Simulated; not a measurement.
`CBC(C)=O` + `CC(C)C(C)C` → `CC(=O)C(C)(C)C(C)C` + `BC`  (formal exchange of groups at a C–B bond)

Computed with an electronic-structure code on PBE0-D4/def2-TZVP structures; ΔE is electronic, products minus reactants. CCSD(T)/CBS is the MP2 limit (def2-TZVPP, def2-QZVPP) plus CCSD(T) − MP2 in def2-TZVPP, frozen cores. This one scheme is used for every species. DFT in def2-TZVPP. B3LYP here is the variant with VWN-RPA as its local correlation; programs differ in this. Each species was taken in one conformer, which may not be the lowest.

CCSD(T)/CBS gives +3.1 kcal/mol.

Another level gave +6.5 kcal/mol. Which?
A. B3LYP/def2-TZVPP
B. PBE-D4/def2-TZVPP
C. SCS-MP2/def2-TZVPP
D. r2SCAN/def2-TZVPP

D. r2SCAN 6.5, SCS-MP2/def2-TZVPP 2.2, B3LYP 9.6, PBE-D4 7.7 kcal/mol.

Largest T1 diagnostic among the species: 0.017.

From PBE to PBE0 (25 % exact exchange), in def2-TZVPP and without D4, ΔE moves by −2.7 kcal/mol. The D4 term adds −3.7 kcal/mol with B3LYP and −2.2 kcal/mol with PBE0; it sums over pairs of atoms, weighted by their polarisabilities, and B3LYP, whose exchange is more repulsive, gets the larger term.

CCSD(T)/CBS has its own doubt, a few kJ/mol and more with outer-core shells, so smaller differences from it don't rank the levels.

Wall-clock times of runs on species here (7 to 25 atoms): PBE0-D4/def2-TZVPP single point (4 runs), 1.3 to 3.9 s each on 2 to 4 threads, plus one NVIDIA H100 GPU for 2 of the runs; PBE0-D4/def2-TZVP vibrational analysis, 38 s on 2 threads. They ran on AMD EPYC 7R13 or Arm Neoverse N1 (where recorded). Some hosts and some GPUs were shared with other jobs. The program was a development build.
